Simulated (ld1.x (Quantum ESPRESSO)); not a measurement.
Th (Z = 90), TM: configuration errors across variants

thorium (Th), norm-conserving Troullier–Martins (Kleinman–Bylander form), made with ld1.x (Quantum ESPRESSO) 7.5 (PBEsol, non-relativistic). Core [Rn], reference 5f0 6d1 7s0 7p0 (charge +3). Waves: 7p (bound, empty): rc 3.90 bohr; 6d (bound): rc 2.70 bohr; 5f (bound, empty): rc 1.85 bohr; 7s (bound, empty): rc 3.55 bohr. Local part: the s channel. Core correction: Bessel-smoothed model core inside 0.95 bohr.

All-electron excitation energies from the reference (eV): (1) 5f0 6d2 7s2 7p0 -36.201; (2) 5f0 6d2 7s1 7p0 -30.404; (3) 5f0 6d2 7s0 7p0 -19.950; (4) 5f0 6d2 7s1.5 7p0 -33.865; (5) 5f1 6d2 7s0 7p0 -36.213; (6) 5f0 6d3 7s1 7p0 -36.935; (7) 5f0 6d2.5 7s1.5 7p0 -36.641.

A true bound ghost makes a file unfit for plane-wave use even where its test errors are small: the radial tests pick states by their node count and pass the ghost by.

Errors AE − PS in meV (a dash: test not solved or not reliable):

```tsv
change	(1)	(2)	(3)	(4)	(5)	(6)	(7)	bound ghosts
base	-191	-215	-199	-206	-2227	-563	-359	none
all radii but the core radius scaled by about 0.76 (s 2.70, p 2.98, d 2.06, f 1.42 bohr)	+83	-75	-186	+5.5	-2230	-357	-116	p, s (extra level of the local part)
all radii but the core radius scaled by about 0.82 (s 2.90, p 3.18, d 2.20, f 1.52 bohr)	-69	-157	-188	-115	-2236	-449	-241	p, s (extra level of the local part)
all radii but the core radius scaled by about 0.89 (s 3.16, p 3.46, d 2.40, f 1.64 bohr)	-149	-197	-192	-176	-2245	-513	-313	none
all radii but the core radius scaled by about 1.04 (s 3.70, p 4.06, d 2.82, f 1.92 bohr)	-194	-216	-200	-207	-2214	-567	-362	none
all radii but the core radius scaled by about 1.11 (s 3.94, p 4.32, d 3.00, f 2.04 bohr)	-196	-218	-203	-209	-2157	-573	-366	none
all radii but the core radius scaled by about 1.18 (s 4.18, p 4.60, d 3.18, f 2.18 bohr)	-195	-220	-204	-210	-2103	-573	-365	none
all radii but the core radius scaled by about 1.24 (s 4.42, p 4.84, d 3.36, f 2.30 bohr)	-194	-223	-205	-212	-2037	-569	-363	none
all radii but the core radius scaled by about 1.32 (s 4.68, p 5.14, d 3.56, f 2.44 bohr)	-195	-233	-206	-219	-1917	-561	-360	none
all radii but the core radius scaled by about 1.36 (s 4.84, p 5.32, d 3.68, f 2.52 bohr)	-196	-238	-207	-222	-1871	-558	-359	none
```

(1) Give the same row for: all radii but the core radius scaled by about 0.96 (s 3.42, p 3.76, d 2.60, f 1.78 bohr).

Answers

(1) -182, -211, -197, -200, -2242, -549, -348; bound ghosts: none.

Run times: 11 timed runs behind this needed 2 to 2.1 s of wall time each (median 2 s), on one thread (processor not recorded).
